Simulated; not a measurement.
`OC[CH2][GaH2]` + CH₃NH₂ → `C[NH][GaH2]` + `CCO` at 700 K and 1 bar (ligand exchange at a Ga–C bond).

Computed with an electronic-structure code on PBE0-D4/def2-TZVP structures; ΔE is electronic, products minus reactants. CCSD(T)/CBS is the MP2 limit (def2-TZVPP, def2-QZVPP) plus CCSD(T) − MP2 in def2-TZVPP, frozen cores. For Ga outer-core shells are correlated without core-valence functions, which leaves a few kJ/mol of doubt a bond. Scalar relativity is left out up to krypton. One conformer a species, not always the lowest. Close contacts that the SMILES don't draw, and that count in the energies: Ga···O 2.21 Å in `OC[CH2][GaH2]`.

```csv
species,CCSD(T)/CBS energy (Eh),H − E (kJ/mol),S (J/(mol·K))
`OC[CH2][GaH2]`,-2079.41289,293.7,435.4
CH₃NH₂,-95.75281,207.6,296.6
`C[NH][GaH2]`,-2020.30020,238.5,394.5
`CCO`,-154.88256,262.0,346.5
```

H − E and S are ideal-gas, rigid-rotor, harmonic terms from PBE0-D4/def2-TZVP, for one conformer and one mirror image of each species. 1 Eh = 2625.50 kJ/mol, R = 8.31446 J/(mol·K).

By hand: ΔE, ΔH, ΔS and ΔG.

ΔE = (-2020.30020) + (-154.88256) − (-2079.41289) − (-95.75281) = -0.01706 Eh = -44.8 kJ/mol. Δ(H − E) = 238.5 + 262.0 − 293.7 − 207.6 = -0.8, so ΔH = -45.6 kJ/mol. ΔS = 394.5 + 346.5 − 435.4 − 296.6 = 9.0 J/(mol·K). ΔG = -45.6 − 700 × (9.0)/1000 = -51.9 kJ/mol.

By hand: the equilibrium constant, and the temperature at which ΔG would vanish if ΔH and ΔS stayed fixed.

log₁₀ K = −ΔG/(RT ln 10) = 3.9. ΔH and −TΔS have one sign here, so there is no such temperature.

The number of gas molecules stays the same, so ΔS is small and ΔH decides. A doubt of 5 kJ/mol in ΔE shifts log₁₀ K by 0.4 here. Other conformers and mirror images would add mixing entropy, several J/(mol·K) or more a flexible species. These are equilibria of isolated gas molecules and say nothing of rates. Largest T1 diagnostic: 0.015 (customary marks: 0.02 for closed shells, 0.045 for open ones).

ΔS is within the doubt of such terms, so its sign, and with it that verdict, could turn.

Wall times of runs on species here (7 to 11 atoms): PBE0-D4/def2-TZVPP single point (4 runs), 1.1 to 2.2 s each; PBE0-D4/def2-TZVP relaxation (4 runs), 4.4 to 27 s each; MP2/def2-QZVPP single point (3 runs), 4.9 to 22 s each; CCSD(T)/def2-TZVPP single point (4 runs), 7 to 96 s each; PBE0-D4/def2-TZVP vibrational analysis (4 runs), 25 s to 1.8 min each. They ran on 2 to 4 threads of Arm Neoverse V1 or Intel Xeon Platinum 8488C (where recorded). Some hosts were shared, and the program was a development build.
